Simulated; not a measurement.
C2H9GeInSZn (`C[S][InH][Zn][CH2][GeH3]`). Total charge 0; spin multiplicity 1. In: def2 effective core potential. The geometry is a stationary point of PBE0-D4/def2-TZVP. It is one conformer, not always the lowest.

```xyz
15

C     2.189   -1.397   -0.079
S     3.270   -0.503   -1.238
In    1.928    1.368   -1.915
Zn   -0.401    1.384   -0.794
C    -2.104    1.207    0.161
Ge   -2.117   -0.370    1.306
H     1.924   -0.781    0.781
H     1.282   -1.752   -0.568
H     2.745   -2.263    0.281
H     2.795    2.354   -3.037
H    -2.279    2.094    0.778
H    -2.927    1.132   -0.555
H    -3.442   -0.540    2.078
H    -1.890   -1.643    0.464
H    -0.972   -0.290    2.338
```

Question: What is the dipole moment at r2SCAN/def2-TZVPP? (Best estimate.)

Answer: the program gave: 2.73 D, with components (-2.43, 1.20, 0.32) D in this frame, pointing from negative to positive charge.

Question: And with PBE, B3LYP, ωB97M-V? (Estimate.)

Answer: Computed: PBE 2.59 D, B3LYP 2.78 D, ωB97M-V 2.94 D.

Question: Give the Mulliken charges with r2SCAN, ωB97M-V, B3LYP in def2-TZVPP. (Best estimate.)

Answer: the program gave:
| atom | r2SCAN | ωB97M-V | B3LYP |
| --- | --- | --- | --- |
| C1 | -0.15 | -0.37 | -0.29 |
| S2 | -0.35 | -0.29 | -0.33 |
| In3 | 0.46 | 0.38 | 0.54 |
| Zn4 | 0.08 | 0.15 | 0.01 |
| C5 | -0.33 | -0.49 | -0.35 |
| Ge6 | 0.06 | 0.01 | 0.05 |
| H7 | 0.08 | 0.13 | 0.12 |
| H8 | 0.08 | 0.13 | 0.12 |
| H9 | 0.09 | 0.15 | 0.12 |
| H10 | -0.13 | -0.09 | -0.13 |
| H11 | 0.10 | 0.14 | 0.11 |
| H12 | 0.10 | 0.14 | 0.11 |
| H13 | -0.03 | 0.00 | -0.02 |
| H14 | -0.03 | 0.00 | -0.03 |
| H15 | -0.03 | 0.00 | -0.03 |

B3LYP here is the variant with VWN-RPA as its local correlation; programs differ in this.

Wall-clock times of runs on this molecule (15 atoms): PBE0-D4/def2-TZVPP single point, 23 s; B97M-V/def2-TZVPP single point, 24 s; wB97M-V/def2-TZVPP single point, 30 s; PBE0-D4/def2-TZVP relaxation, 3.2 min. They ran on one NVIDIA H100 GPU, with 2 threads of AMD EPYC 7R13. The hosts and some GPUs were shared, and the program was a development build.
